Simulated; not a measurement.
`[CH3][AlH][Te][SiH3]` + NH₃ → `N[SiH3]` + `[CH3][AlH][TeH]`  (ligand exchange at the Si–Te bond)

Calculated with an electronic-structure code (gas phase, PBE0-D4/def2-TZVP geometries, no zero-point term in ΔE). CBS: MP2 limit from def2 TZ/QZ plus the TZ coupled-cluster correction, frozen cores. This one scheme is used for every species. Functionals use def2-TZVPP. Elements past krypton have def2 core potentials. For Te outer-core shells are correlated without core-valence functions, which leaves a few kJ/mol of doubt a bond. One conformer a species, not always the lowest.

```tsv
level	ΔE (kcal/mol)	difference from CCSD(T)/CBS
PBE-D4	7.4	1.6
ωB97X-V	4.3	-1.5
ωB97M-V	4.4	-1.4
PBE	6.0	0.2
r2SCAN	5.1	-0.7
MP2/def2-TZVPP	6.1	0.3
SCS-MP2/def2-TZVPP	4.4	-1.4
CCSD/def2-TZVPP	3.7	-2.1
SCS-MP2/def2-QZVPP	5.0	-0.8
CCSD/CBS(def2)	5.0	-0.8
CCSD(T)/CBS	5.8	0
```

Largest T1 diagnostic among the species: 0.011.

In def2-TZVPP, CCSD(T) changes the Hartree–Fock value by +3.9 kcal/mol (the triples alone add +0.9 kcal/mol) and MP2 changes it by +5.4 kcal/mol. The D4 term adds +2.3 kcal/mol with B3LYP and +1.3 kcal/mol with PBE0; it sums over pairs of atoms, weighted by their polarisabilities, and B3LYP, whose exchange is more repulsive, gets the larger term.

B3LYP here is the variant with VWN-RPA as its local correlation; programs differ in this.

CCSD(T)/CBS has its own doubt, a few kJ/mol and more with outer-core shells, so smaller differences from it don't rank the levels.

Wall-clock times of runs on species here (4 to 11 atoms): PBE0-D4/def2-TZVPP single point (4 runs), 0.46 to 5.5 s each; wB97X-V/def2-TZVPP single point (4 runs), 1.8 to 12 s each; PBE0-D4/def2-TZVP relaxation (4 runs), 2.4 to 38 s each; CCSD(T)/def2-TZVPP single point (4 runs), 1.6 s to 4.3 min each. They ran on 2 to 4 threads of various AMD EPYC and Arm Neoverse processors. The hosts were shared, and the program was a development build.
